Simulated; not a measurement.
The numbers below are computed, except where a source is named.
Species: Th4+. Configuration: [Rn]. Code: a radial shooting solver on a logarithmic mesh with Libxc functionals. Model: Dirac Kohn-Sham, LDA (Slater exchange, Perdew-Wang correlation), spin-unpolarised, spherical densities, finite nucleus; Fermi nuclear charge, rms radius 5.7848 fm.

Normalised radial functions P(r) = r R(r) (large component), r in bohr:

r           6s1/2
0.001806   0.0887
0.002428   0.1031
0.003239   0.1160
0.004354   0.1256
0.005854   0.1274
0.007871   0.1159
0.0105     0.0859
0.01411    0.0312
0.01898   -0.0464
0.02531   -0.1293
0.03403   -0.1879
0.04575   -0.1700
0.06151   -0.0413
0.08203    0.1518
0.1103     0.2715
0.1483     0.1390
0.1994    -0.2023
0.2659    -0.3778
0.3575    -0.0748
0.4806     0.4429
0.6462     0.4757
0.8619    -0.1492
1.159     -0.8410
1.558     -0.9537
2.078     -0.5914
2.794     -0.2056
3.756     -0.0367
5.05      -0.0028

6s1/2: eigenvalue -78.333 eV, 5 radial nodes at r = 0.0160, 0.0656, 0.169, 0.373, 0.815 bohr, <r> = 1.52 bohr, 90 % of the charge inside 2.14 bohr.

Cost: the calculation behind this took 0.21 s of wall time on one thread (processor not recorded).
